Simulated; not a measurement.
The numbers below are computed, except where a source is named.
The thorium ion Th2+, configuration [Rn] 5f1 6d1.

Level of theory: scalar-relativistic Kohn-Sham, SCAN, spin-polarised, spherical densities, finite nucleus; open shells are filled with parallel spins first (spin-orbit coupling, left out, can overturn this in heavy ions); meta-GGA in the generalised Kohn-Sham scheme; Fermi nuclear charge, rms radius 5.7848 fm (a radial shooting solver on a logarithmic mesh with Libxc functionals).

Energy parts (hartree):
total: -26436.8373
kinetic: 30783.5903
electron-nucleus: -66611.1444
Hartree: 9845.5547
exchange-correlation: -454.8379

Orbitals (lengths in bohr, moments of r in powers of bohr; <r^-3> diverges for s and p1/2; r(max) is where P^2 peaks; r(90%) holds 90 % of the orbital's charge):
1s up: occ. 1; eigenvalue (hartree) -4043.911; r(max) 0.008451; r(90%) 0.0261
1s down: occ. 1; eigenvalue (hartree) -4043.911; r(max) 0.008451; r(90%) 0.0261
2s up: occ. 1; eigenvalue (hartree) -751.4658; r(max) 0.04992; r(90%) 0.0924
2s down: occ. 1; eigenvalue (hartree) -751.4654; r(max) 0.04992; r(90%) 0.0924
2p up: occ. 3; eigenvalue (hartree) -629.1472; r(max) 0.04242; r(90%) 0.0897; <r^-3> 43310
2p down: occ. 3; eigenvalue (hartree) -629.1468; r(max) 0.04242; r(90%) 0.0897; <r^-3> 43310
3s up: occ. 1; eigenvalue (hartree) -189.1458; r(max) 0.1410; r(90%) 0.224
3s down: occ. 1; eigenvalue (hartree) -189.1434; r(max) 0.1410; r(90%) 0.224
3p up: occ. 3; eigenvalue (hartree) -154.8363; r(max) 0.1433; r(90%) 0.234; <r^-3> 10420
3p down: occ. 3; eigenvalue (hartree) -154.8336; r(max) 0.1433; r(90%) 0.234; <r^-3> 10420
3d up: occ. 5; eigenvalue (hartree) -123.8913; r(max) 0.1172; r(90%) 0.220; <r^-3> 1178
3d down: occ. 5; eigenvalue (hartree) -123.8887; r(max) 0.1172; r(90%) 0.220; <r^-3> 1178
4s up: occ. 1; eigenvalue (hartree) -48.07985; r(max) 0.3149; r(90%) 0.474
4s down: occ. 1; eigenvalue (hartree) -48.07727; r(max) 0.3149; r(90%) 0.474
4p up: occ. 3; eigenvalue (hartree) -36.81621; r(max) 0.3352; r(90%) 0.514; <r^-3> 2705
4p down: occ. 3; eigenvalue (hartree) -36.81381; r(max) 0.3352; r(90%) 0.514; <r^-3> 2705
4d up: occ. 5; eigenvalue (hartree) -25.05699; r(max) 0.3389; r(90%) 0.549; <r^-3> 277.9
4d down: occ. 5; eigenvalue (hartree) -25.05409; r(max) 0.3389; r(90%) 0.549; <r^-3> 277.8
4f up: occ. 7; eigenvalue (hartree) -12.51354; r(max) 0.2967; r(90%) 0.576; <r^-3> 61.10
4f down: occ. 7; eigenvalue (hartree) -12.50931; r(max) 0.2967; r(90%) 0.576; <r^-3> 61.10
5s up: occ. 1; eigenvalue (hartree) -10.85138; r(max) 0.6606; r(90%) 0.987
5s down: occ. 1; eigenvalue (hartree) -10.84309; r(max) 0.6605; r(90%) 0.986
5p up: occ. 3; eigenvalue (hartree) -7.43436; r(max) 0.7332; r(90%) 1.12; <r^-3> 611.1
5p down: occ. 3; eigenvalue (hartree) -7.42181; r(max) 0.7328; r(90%) 1.12; <r^-3> 612.4
5d up: occ. 5; eigenvalue (hartree) -3.71620; r(max) 0.8332; r(90%) 1.36; <r^-3> 50.42
5d down: occ. 5; eigenvalue (hartree) -3.69428; r(max) 0.8322; r(90%) 1.36; <r^-3> 50.67
5f up: occ. 1; eigenvalue (hartree) -0.50806; r(max) 1.172; r(90%) 2.73; <r^-3> 4.031
6s up: occ. 1; eigenvalue (hartree) -2.08842; r(max) 1.418; r(90%) 2.21
6s down: occ. 1; eigenvalue (hartree) -2.07322; r(max) 1.423; r(90%) 2.22
6p up: occ. 3; eigenvalue (hartree) -1.27332; r(max) 1.706; r(90%) 2.74; <r^-3> 97.67
6p down: occ. 3; eigenvalue (hartree) -1.25269; r(max) 1.687; r(90%) 2.71; <r^-3> 99.13
6d up: occ. 1; eigenvalue (hartree) -0.51590; r(max) 2.432; r(90%) 4.20; <r^-3> 4.564

The highest occupied level is 5f up at -13.825 eV. Spin moment in Bohr magnetons: 2. The electron density at the nucleus is 5.725e+06 e/bohr^3 (large components only). The density falls to 0.001 e/bohr^3 at r = 4.12 bohr. Summed over all electrons, <r^2> = 62.75 bohr^2, which gives a Langevin (diamagnetic) susceptibility term of -49.7 x 10^-6 cm^3/mol. For comparison, the ionisation energy in NIST's Atomic Spectra Database is 18.32 eV (semi-empirical). In exact Kohn-Sham theory the highest level is minus the ionisation energy, but local and semilocal functionals leave it too shallow, through self-interaction and a potential that decays too fast; potentials with the right tail come closer.

Empty levels of this run are not shown, since the potential may be unsettled where no density lies.

Timing: the calculation behind this took 0.47 s of wall time on one thread (processor not recorded).
